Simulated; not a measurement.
Energy needed to pull apart CH$_{2}$F$_{2}$Si (SMILES FC(F)=[SiH2]), closed shell, into free ground-state atoms, from the structure below (displaced at random from a GFN2-xTB minimum); no zero-point or spin–orbit terms; open-shell atoms are treated unrestricted, in their ground-state multiplicity.

F1  (0.898, -0.986, 1.441)
C2  (0.317, -0.743, 0.281)
F3  (0.228, -1.943, -0.424)
Si4  (-0.305, 0.855, -0.323)
H5  (-0.911, 0.879, -1.577)
H6  (-0.186, 1.938, 0.578)
(Å)

Computed with an electronic-structure code (basis: def2-TZVPP); correlated methods freeze the cores.

| method | atomization energy (kJ/mol) |
| --- | --- |
| PBE-D4 | 2038 |
| r2SCAN-D4 | ? |
| PBE0-D4 | 1942 |
| r2SCANh-D4 | 1935 |
| r2SCAN0-D4 | 1888 |
| wB97M-V | 1949 |
| HF | 1251 |
| MP2 | 1942 |
| CCSD | ? |
| CCSD(T) | 1884 |

What does CCSD give? (An estimate is asked for; the value comes from the calculation.)

Computed: 1829 kJ/mol, which is about 54 kJ/mol less than CCSD(T)/def2-TZVPP.

What does r2SCAN-D4 give? (Judge from chemistry; the value comes from the calculation.)

The calculation gives: 1969 kJ/mol, which is about 85 kJ/mol more than CCSD(T)/def2-TZVPP.

In triple zeta the MP2 and coupled-cluster atomization energies are still short of their basis limit by a few kcal/mol a bond, whereas those of the functionals are nearly converged, so these differences are not deviations from converged CCSD(T).

T1 diagnostic: at most 0.016. The restricted Hartree–Fock reference is unstable towards an unrestricted one here. A large double-excitation amplitude points to some diradical character; no triplet was computed.

For scale, one of the runs: CCSD(T)/def2-TZVPP forces, 163 basis functions (an equivalent command: `dft run in.yaml --threads 4`). The run took 110 s on 4 CPU threads (shared host), with 2.4 GiB of host memory at its peak.
